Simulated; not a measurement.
The numbers below are computed, except where a source is named.
All-electron atom: Fm III in [Rn] 5f12.

Code: a radial shooting solver on a logarithmic mesh with Libxc functionals. Model: scalar-relativistic Kohn-Sham, XLYP, spin-polarised, spherical densities, finite nucleus; open shells are filled with parallel spins first (spin-orbit coupling, left out, can overturn this in heavy ions); Fermi nuclear charge, rms radius 5.89 fm (estimated from 0.836 A^(1/3) + 0.57 fm).

Energy parts (Ry):
total: -69389.9503
kinetic: 84783.2883
electron-nucleus: -178489.1885
Hartree: 25421.8547
exchange-correlation: -1105.9049

Orbitals (lengths in bohr, moments of r in powers of bohr; r(max) is where P^2 peaks):
orbital,occ.,eigenvalue (Ry),<r^2>,r(max)
1s up,1,-10480.38,0.0002049,0.006919
1s down,1,-10480.38,0.0002049,0.006919
2s up,1,-2026.104,0.003026,0.04225
2s down,1,-2026.103,0.003026,0.04225
2p up,3,-1629.010,0.002844,0.03707
2p down,3,-1629.009,0.002844,0.03707
3s up,1,-525.5653,0.01943,0.1203
3s down,1,-525.5446,0.01943,0.1203
3p up,3,-417.3983,0.02161,0.1253
3p down,3,-417.3761,0.02161,0.1253
3d up,5,-335.2843,0.01814,0.1029
3d down,5,-335.2667,0.01814,0.1029
4s up,1,-140.8402,0.08807,0.2669
4s down,1,-140.8270,0.08808,0.2669
4p up,3,-105.6284,0.1054,0.2894
4p down,3,-105.6175,0.1054,0.2895
4d up,5,-74.34825,0.1139,0.2919
4d down,5,-74.33609,0.1139,0.2919
4f up,7,-42.71397,0.1078,0.2496
4f down,7,-42.69430,0.1077,0.2496
5s up,1,-33.13641,0.3592,0.5430
5s down,1,-33.07472,0.3588,0.5428
5p up,3,-21.84704,0.4646,0.6084
5p down,3,-21.76867,0.4640,0.6080
5d up,5,-11.14749,0.6277,0.6782
5d down,5,-11.05782,0.6273,0.6777
5f up,7,-1.47787,1.513,0.8249
5f down,5,-1.39480,1.557,0.8250
6s up,1,-5.51033,1.749,1.139
6s down,1,-5.43585,1.760,1.141
6p up,3,-2.92970,2.872,1.393
6p down,3,-2.87887,2.908,1.398
6d up,0,-0.98069,8.333,2.130
6d down,0,-0.96394,8.556,2.160
7s up,0,-1.19163,11.56,2.903
7s down,0,-1.18231,11.69,2.921

The highest occupied level is 5f down at -18.977 eV. The electron density at the nucleus is 1.369e+07 e/bohr^3 (large components only). The density falls to 0.001 e/bohr^3 at r = 3.52 bohr.

The run behind this needed 0.41 s of wall time on one thread (processor not recorded).
